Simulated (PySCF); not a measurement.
Two species compared at the same levels of theory.

First species: C2H10ClPSi2.
SMILES: `C[Si@@H](P)[SiH2]CCl`

Second species: 5-methyl-1-hexyne, C₇H₁₂.
SMILES: `C(C#C)CC(C)C`

Levels: CAM-B3LYP/def2-SVPD for dipole moment, HOMO energy, LUMO energy, HOMO–LUMO gap, static isotropic polarisability and electronic spatial extent ⟨r²⟩ about the centre of nuclear charge; TDDFT CAM-B3LYP/def2-SVPD for lowest singlet excitation; TDA CAM-B3LYP/def2-SVPD for lowest triplet excitation (Tamm–Dancoff); ΔSCF CAM-B3LYP/def2-SVPD for vertical ionisation energy; PBE0-D3(BJ)/def2-SVP for rotational constant A and rotational constant C. Geometries: PBE0-D3(BJ)/def2-SVP. Each structure is a single optimised conformer of the isolated species, non-relativistic unless stated; the electronic structure was computed with PySCF and density fitting.

The conformers computed, where there is a choice (atom-mapped SMILES and torsion angles):
- `[CH3:1][Si@@H:2]([PH2:3])[SiH2:4][CH2:5][Cl:6]`: C1–Si2–Si4–C5 76°, Si2–Si4–C5–Cl6 -54°, H–P3–Si2–C1 169°, H–P3–Si2–C1 76°
- `[CH:1]#[C:2][CH2:3][CH2:4][CH:5]([CH3:6])[CH3:7]`: C2–C3–C4–C5 57°, C3–C4–C5–C6 -177°

(1) Which has the higher static isotropic polarisability?

(2) Which has the higher rotational constant C?

(3) Which has the higher ⟨r²⟩?

(4) Which of the two has the higher vertical ionisation energy, and by how much?

(5) Which has the higher rotational constant A?

(6) Which of the two has the higher LUMO energy, and by how much?

(7) Which of the two has the higher HOMO energy, and by how much?

(8) Which has the higher dipole moment?

Results:

(1) The first: 124.6 au against 83.3 au, a difference of 41.3 au.

(2) The second: 1.397 GHz against 0.578 GHz, a difference of 0.819 GHz.

(3) The first: 1880 bohr² against 992 bohr², a difference of 888 bohr².

(4) The second: 9.96 eV against 9.03 eV, a difference of 0.93 eV.

(5) The second: 4.360 GHz against 2.697 GHz, a difference of 1.663 GHz.

(6) The second: 1.28 eV against 0.63 eV, a difference of 0.65 eV.

(7) The first: -8.37 eV against -9.01 eV, a difference of 0.64 eV.

(8) The first: 1.17 D against 0.61 D, a difference of 0.56 D.

On the first: The polarisability is 18.47 Å³ as a volume (1 au = 0.148185 Å³), or 1.52 au for each of the 82 electrons. No computed singlet falls in the visible range (750 to 380 nm, 1.65 to 3.26 eV); S1 lies 2.92 eV above its blue end.

On the second: S1 lies 3.80 eV below the HOMO–LUMO gap. The ΔSCF ionisation energy exceeds −ε(HOMO) by 0.95 eV with CAM-B3LYP.

Wall times with 16 to 19 atoms in the input: PBE0-D3(BJ)/def2-SVP geometry optimisation (2 runs), 49 to 75 s each; TDDFT CAM-B3LYP/def2-SVPD (2 runs), 90 s to 3 min each. They ran on one thread of Intel Xeon 6975P-C (where recorded). Each time covers all that its run computed. Some hosts were shared with other jobs, which can slow a run.
